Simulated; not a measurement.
C$_{4}$H$_{10}$GaN (SMILES CC#N.[CH3][GaH][CH3]), singlet, geometry from GFN2-xTB (such geometries of metal compounds can be far from the true shape), atoms displaced at random by about 0.03 Å a coordinate; HF/STO-3G, gradient.

The input:
Input:
```yaml
crystal:
  periodic: [false, false, false]
  atoms:
    - {symbol: Ga, position_ang: [-0.68541506, 0.65559036, 0.22246449]}
    - {symbol: H, position_ang: [-1.76987763, -0.32023779, 0.70556516]}
    - {symbol: C, position_ang: [0.36166801, 1.68992531, 1.60908257]}
    - {symbol: H, position_ang: [0.61293356, 1.02458935, 2.43727874]}
    - {symbol: H, position_ang: [-0.13571241, 2.55333973, 2.00828731]}
    - {symbol: H, position_ang: [1.27592285, 2.01900113, 1.23350732]}
    - {symbol: C, position_ang: [-0.84587593, 1.32128846, -1.72459525]}
    - {symbol: H, position_ang: [-1.45791192, 2.17128031, -1.75664119]}
    - {symbol: H, position_ang: [-1.19114621, 0.55723827, -2.37610309]}
    - {symbol: H, position_ang: [0.17468961, 1.68430949, -2.06137942]}
    - {symbol: C, position_ang: [1.67509437, -3.29340427, -0.36321643]}
    - {symbol: C, position_ang: [1.06283218, -1.99954190, -0.25809152]}
    - {symbol: N, position_ang: [0.65980905, -0.96236814, -0.12666478]}
    - {symbol: H, position_ang: [2.04971722, -3.62455495, 0.54798645]}
    - {symbol: H, position_ang: [2.53405820, -3.15930312, -1.00696785]}
    - {symbol: H, position_ang: [1.01102397, -3.93071418, -0.83356134]}
basis:
  gaussian:
    orbitals: STO-3G
hamiltonian:
  xc: hf
output: {forces: true}
```

### Question
Write the output that the program gives for this input, abridged.

### Answer

```
Functional definition: HF
664 factors; integrals over basis functions are off by at most 8.2e-5 eV
mean field evaluation 1: about -57413.8833 eV, gradient 3.0e1 eV
mean field evaluation 2: about -57414.0332 eV, gradient 3.0e1 eV
mean field evaluation 4: about -57417.1495 eV, gradient 3.3e0 eV
mean field evaluation 8: about -57417.2218 eV, gradient 9.4e-2 eV
mean field -57417.22026078 eV, -2110.0439257939 hartree, gradient 4.7e-5 eV, S^2 0.000000; 0 other end points of the search recorded, 0 dependent functions left out
the calculation of the forces begins
reference -57417.22026078 eV, -2110.0439257939 hartree; 36, 36 occupied and 17, 17 virtual orbitals, 664 factors
Total energy: -57417.22026078 eV, -2110.0439257939 hartree
Atom 0 at    -0.685415     0.655590     0.222464 Å, force    -0.783005    -0.448323     0.009626 eV/Å
Atom 1 at    -1.769878    -0.320238     0.705565 Å, force     1.882868     1.696342    -0.822374 eV/Å
Atom 2 at     0.361668     1.689925     1.609083 Å, force    -2.015139    -2.646050    -0.791755 eV/Å
Atom 3 at     0.612934     1.024589     2.437279 Å, force    -0.275555     0.378184    -0.100492 eV/Å
Atom 4 at    -0.135712     2.553340     2.008287 Å, force    -0.432790     0.146267     0.115685 eV/Å
Atom 5 at     1.275923     2.019001     1.233507 Å, force     1.834117     0.763556    -0.887694 eV/Å
Atom 6 at    -0.845876     1.321288    -1.724595 Å, force     4.095004    -0.476701     3.068199 eV/Å
Atom 7 at    -1.457912     2.171280    -1.756641 Å, force    -1.363566     1.122038    -0.280173 eV/Å
Atom 8 at    -1.191146     0.557238    -2.376103 Å, force    -0.387691    -0.438498    -0.788925 eV/Å
Atom 9 at     0.174690     1.684309    -2.061379 Å, force    -1.897640    -0.924588     0.277724 eV/Å
Atom 10 at     1.675094    -3.293404    -0.363216 Å, force     2.079288     1.245025    -1.854276 eV/Å
Atom 11 at     1.062832    -1.999542    -0.258092 Å, force     1.422175    -2.882321     0.241970 eV/Å
Atom 12 at     0.659809    -0.962368    -0.126665 Å, force    -3.071814     5.949365     0.720003 eV/Å
Atom 13 at     2.049717    -3.624555     0.547986 Å, force     0.311245    -1.021868     2.372439 eV/Å
Atom 14 at     2.534058    -3.159303    -1.006968 Å, force     0.310473    -0.213391    -0.394661 eV/Å
Atom 15 at     1.011024    -3.930714    -0.833561 Å, force    -1.707971    -2.249037    -0.885297 eV/Å
Dipole moment:     0.777512    -1.261355    -0.183646 e Å
```
